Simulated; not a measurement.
Task: The table gives one normalised radial function P(r) = r R(r) of No+ in [Rn] 5f12 7s2 7p1 (r in bohr). Calculated with a radial shooting solver on a logarithmic mesh with Libxc functionals: scalar-relativistic Kohn-Sham, LDA (Slater exchange, Perdew-Wang correlation), spin-polarised, spherical densities, point nucleus; open shells are filled with parallel spins first (spin-orbit coupling, left out, can overturn this in heavy ions).

r,P
0.001533,0.0068
0.002478,0.0142
0.004037,0.0293
0.006576,0.0581
0.01063,0.1053
0.01731,0.1649
0.0282,0.1844
0.04558,0.0626
0.07425,-0.1960
0.121,-0.1728
0.1955,0.2919
0.3185,0.0690
0.5188,-0.5141
0.8384,0.3404
1.366,0.9727
2.225,0.4655
3.596,0.0659
5.858,0.0017
9.542,0.0000

Which n and l does it have? It may be an empty orbital.

Result: n = 6, l = 1: the number of nodes gives n - l - 1 = 4, the rise at small r (about r^(l+1), flatter next to the nucleus through relativity) gives l, and the extent must fit the shell. The curve is that of 6p down; the table hardly tells the two spins apart. 6p down: eigenvalue -43.554 eV, 4 radial nodes at r = 0.0517, 0.147, 0.332, 0.731 bohr, <r> = 1.49 bohr, 90 % of the charge inside 2.14 bohr.

Run time: the run behind this took 0.37 s of wall time on one thread (processor not recorded).
